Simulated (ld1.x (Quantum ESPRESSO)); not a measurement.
**Transferability test, PAW potential for thulium**

- Element: thulium
- Generator: ld1.x (Quantum ESPRESSO) 7.5
- Type: PAW
- Functional: PBE
- Relativity: scalar-relativistic
- Frozen core: [Kr] 4d10 4f13
- Valence charge: 10
- Reference configuration: 5s2 5p6 5d0 6s0.5 6p0 (charge +1.5)
- Partial waves: 5s (bound): rcut 1.75, rcutus 2.35 bohr; 6s (bound): rcut 1.75, rcutus 2.35 bohr; 5p (bound): rcut 1.90, rcutus 2.35 bohr; 6p (bound, empty): rcut 1.90, rcutus 2.35 bohr; 5d (bound, empty): rcut 2.00, rcutus 2.60 bohr; 5d channel at -0.35 Ry: rcut 2.00, rcutus 2.60 bohr
- Local potential: all-electron potential smoothed inside 2.20 bohr (lloc = -1)
- Core correction: Bessel-smoothed model core, default radius (core density twice the valence density)
- Augmentation charge: PSQ, radius 2.00 bohr

Energies are relative to the spin-unpolarised reference configuration 5s2 5p6 5d0 6s0.5 6p0; without spin polarisation the order of configurations can differ from experiment.

Its overlap operator is not positive definite in a basis up to 400 Ry (lowest eigenvalue p -20.21), so the file is unfit for use: the generalised eigenproblem breaks down once the basis is large enough, and its test numbers describe a broken file.

| valence configuration | charge | ΔE all-electron (eV) | error AE − PS (meV) |
| --- | --- | --- | --- |
| 5s2 5p6 5d0 6s2 6p0 | 0 | -11.758 | -42 |
| 5s2 5p6 5d0 6s1 6p0 | +1 | -5.301 | -5.2 |
| 5s2 5p6 5d0 6s0 6p0 | +2 | 6.799 | -13 |
| 5s2 5p6 5d0 6s0 6p1 | +1 | -1.600 | -2.2 |
| 5s2 5p6 5d1 6s1 6p0 | 0 | -8.655 | -83 |
| 5s2 5p6 5d0 6s1 6p1 | 0 | -8.901 | +21 |
| 5s2 5p5 5d0 6s2 6p0 | +1 | 20.641 | -440 |

The ghost test of this file was not conclusive.

Cost: the calculation behind this took 2.6 s (wall time) on one thread (processor not recorded).
